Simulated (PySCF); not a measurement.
**Polarisability and C₆ of Po⁻ (polonium, charge -1)**

[Xe] 4f14 5d10 6s2 6p5, 2P determinant. All numbers are calculated (PySCF 2.14, scalar relativity through the core potential, in aug-cc-pVTZ-PP with one added diffuse shell each of d, f type with ECP60MDF (6s5p5d3f, 67 functions)). Coupled (time-dependent) response in atomic units; α is the mean over directions.

| method | mean α (bohr³) | α xx, yy, zz | C₆ (like pair) | S(−4) |
| --- | --- | --- | --- | --- |
| UHF | 102.3 | 83.99, 111.4, 111.4 | 1662 | 3406 |
| PBE0 | 115.3 | 94.75, 125.5, 125.5 | 1918 | 4650 |

S(−4) is the Cauchy moment in α(ω) = α(0) + S(−4) ω² + …

Spin-orbit coupling is absent.

α(iu) at PBE0:

```
u (hartree)  α(iu) (bohr³)
          0          115.3
     0.0500          105.1
      0.100          85.15
      0.200          53.84
      0.300          36.46
      0.500          19.92
      0.750          11.52
       1.00          7.640
       1.50          4.213
       2.00          2.728
       3.00          1.434
       5.00         0.5958
```

For an ion, C₆ is the dispersion term alone; charge-induced terms of lower order in 1/R come first.

The components differ because the open shell of this determinant is not spherical; for a pure term their mean is the scalar polarisability.

Energies and moments cover only the electrons outside the core potential. Spin-orbit coupling, absent here, splits the open shell strongly.
